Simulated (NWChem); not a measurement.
|  | SMILES | formula | geometry optimised at |
|---|---|---|---|
| A | [F][Hf](=[S])[Cl] | HfSClF | PBE0/def2-SVP |
| B | [SH][Be][I] | BeHSI | PBE0/def2-SVP |
| C | C[O][InH][Cl] | CH4ClInO | PBE0/def2-SVP |
| D | [OH][InH2] | InH3O | PBE0/def2-SVP |

**Question.** Rank by dipole moment, lowest first, as NWChem gives it at LC-wPBE (HJS exchange hole, range parameter 0.4 per bohr)/def2-SVP; def2 core potentials past Kr. Flexible species stand in one conformer each, which need not be the lowest.

**Answer.** B (1.03 D), D (1.94 D), C (3.46 D), A (5.42 D)
